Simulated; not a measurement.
Question: Species: the francium ion Fr10+. Configuration: [Xe] 4f14 5d9 (the NIST ground configuration). Calculated with a radial shooting solver on a logarithmic mesh with Libxc functionals: Dirac Kohn-Sham, PBE, spin-unpolarised, spherical densities, finite nucleus; open shells fill j = l - 1/2 first; Fermi nuclear charge, rms radius 5.6951 fm. Some entries of the table are withheld. Estimate them.

| orbital | occ. | eigenvalue (eV) | <r^2> (bohr^2) |
|---|---|---|---|
| 1s1/2 | 2 | -101247.8 | 0.0003058 |
| 2s1/2 | 2 | -18623.92 | 0.004546 |
| 2p1/2 | 2 | -17942.74 | 0.003165 |
| 2p3/2 | 4 | -15033.78 | 0.004337 |
| 3s1/2 | 2 | (1) | 0.02939 |
| 3p1/2 | 2 | -4390.037 | 0.02654 |
| 3p3/2 | 4 | -3729.905 | 0.03275 |
| 3d3/2 | 4 | -3221.555 | 0.02477 |
| 3d5/2 | 6 | -3083.957 | 0.02644 |
| 4s1/2 | 2 | -1245.814 | 0.1384 |
| 4p1/2 | 2 | -1107.297 | 0.1390 |
| 4p3/2 | 4 | -940.1331 | 0.1681 |
| 4d3/2 | 4 | -715.4394 | 0.1706 |
| 4d5/2 | 6 | -684.2991 | 0.1802 |
| 4f5/2 | 6 | -390.5561 | 0.1826 |
| 4f7/2 | 8 | -382.8987 | 0.1877 |
| 5s1/2 | 2 | -360.5798 | 0.6201 |
| 5p1/2 | 2 | -309.1469 | (2) |
| 5p3/2 | 4 | -272.2255 | (3) |
| 5d3/2 | 4 | (4) | 1.056 |
| 5d5/2 | 5 | (5) | 1.111 |

Answer: 
(1) 3s1/2 eigenvalue (eV): -4701.854
(2) 5p1/2 <r^2> (bohr^2): 0.6827
(3) 5p3/2 <r^2> (bohr^2): 0.8209
(4) 5d3/2 eigenvalue (eV): -196.1352
(5) 5d5/2 eigenvalue (eV): -190.5879

Timing: the calculation behind this took 0.16 s (wall time) on one thread (processor not recorded).
